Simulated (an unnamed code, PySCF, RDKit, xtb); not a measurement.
Dimer: H2O (SMILES O) (first 3 atoms) with CHF3 (SMILES FC(F)F); geometry from B3LYP-D3(BJ)/def2-TZVP, rigid monomers moved along the line of their centres of mass till O1···H8 is 1.97 Å.
(charge 0, multiplicity 1):
```xyz
8

O      0.2083    -0.0571     0.0333
H      0.3308     0.7735    -0.4386
H      0.6940    -0.7178    -0.4716
F      0.6137     1.1428     3.4488
C      0.2222    -0.0875     3.0712
F     -0.9011    -0.3912     3.7432
F      1.1775    -0.9590     3.4415
H      0.0620    -0.1264     1.9947
```

Interaction energies are E(AB) − E(A) − E(B) at the monomers' geometry in the complex; basis-set methods are counterpoise corrected. Rows marked so take none.

Correlated levels freeze the cores. CBS: X⁻³ extrapolation of the correlation energy, Hartree–Fock from the larger set. Rows in 6-31G* carry no dispersion term and start afresh at each structure (6-31G* with six Cartesian d functions).

Run with the unnamed code (Gaussian orbitals); PySCF for 6-31G* rows, the dispersion terms; RDKit for the force fields; xtb for the GFN methods.

| level | interaction energy (kJ/mol) |
|---|---|
| MMFF94 | 8.4 |
| GFN-FF | -19.7 |
| r2SCAN/def2-TZVPPD | -9.6 |
| r2SCAN-D3(BJ)/def2-TZVPPD | -10.5 |
| B3LYP/def2-TZVPPD | -8.7 |
| PBE0-D3(BJ)/def2-TZVPPD | -12.7 |
| M06-2X/6-31G* (no counterpoise) | (withheld) |
| MP2/aug-cc-pVDZ | -8.9 |
| MP2/CBS(aug-cc-pVDZ, aug-cc-pVTZ) + ΔCCSD(T)/aug-cc-pVDZ | (withheld) |

Q: Complete the blanks.

A: 
- M06-2X/6-31G* (no counterpoise), interaction energy (kJ/mol): -18.3
- MP2/CBS(aug-cc-pVDZ, aug-cc-pVTZ) + ΔCCSD(T)/aug-cc-pVDZ, interaction energy (kJ/mol): -11.7

The unnamed code is a first-principles code.
